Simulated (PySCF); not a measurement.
C₃H₁₁BN₂ (SMILES CB(N)N(C)C), singlet, at a GFN2-xTB geometry; PBE0/6-31G (PySCF).

A correct input:

Input for PySCF:
```python
from pyscf import gto, scf, dft

mol = gto.Mole()
mol.atom = '''
    B    -0.51992703   -0.05391952   -0.54128785
    C    -0.87379913   -1.50937430   -1.10083896
    H    -0.00746701   -1.99572739   -1.54539066
    H    -1.64225320   -1.46615106   -1.86944630
    H    -1.24451042   -2.16779672   -0.31750704
    N    -1.20554242    1.03827227   -1.10522123
    H    -1.89206494    0.91470134   -1.82618500
    H    -1.07744104    2.00217683   -0.85602081
    N     0.44132734    0.11986041    0.47718150
    C     1.18719261   -0.96379615    1.07015701
    C     0.82661962    1.38339314    1.05770021
    H     2.26413671   -0.81953883    0.91848270
    H     1.00557983   -1.01190108    2.15105534
    H     0.89924413   -1.91087479    0.62808667
    H     0.67498226    1.36885563    2.14403106
    H     1.88795104    1.58971017    0.87011104
    H     0.24090454    2.19787876    0.64339093
'''
mol.basis = '6-31g'
mol.verbose = 4
mol.build()

mf = dft.RKS(mol)
mf.xc = 'pbe0'
mf.kernel()
```

It converges to -254.99691 Eh.

Edit:
```diff
 mf = dft.RKS(mol)
-mf.xc = 'pbe0'
+mf = mf.define_xc_('0.25*HF + 0.75*PBE, PBE', xctype='GGA')
 mf.kernel()
```

Task: Predict the outcome of the edited job.

Result: The hybrid was given through define_xc_ with an HF term. The run ends without an error, but the exact-exchange term is dropped: -245.88700 Eh against -254.99691 Eh for the correct input.

Edit:
```diff
 mf = dft.RKS(mol)
-mf.xc = 'pbe0'
+mf.xc = '0.25*HF + PBE, PBE'
 mf.kernel()
```

Task: Predict the outcome of the edited job.

Result: The exchange weights add up to more than one. The run ends without an error, but with the wrong result: -264.17334 Eh against -254.99691 Eh for the correct input (-9.18 Eh). Signs: functional in use 0.25*HF + PBE, PBE in place of pbe0.

Edit:
```diff
 mf = dft.RKS(mol)
-mf.xc = 'pbe0'
+mf.xc = '25*HF + 0.75*PBE, PBE'
 mf.kernel()
```

Task: What happens when this is run?

Result: Exact exchange was typed in per cent. The run doesn't converge: `SCF not converged.`.
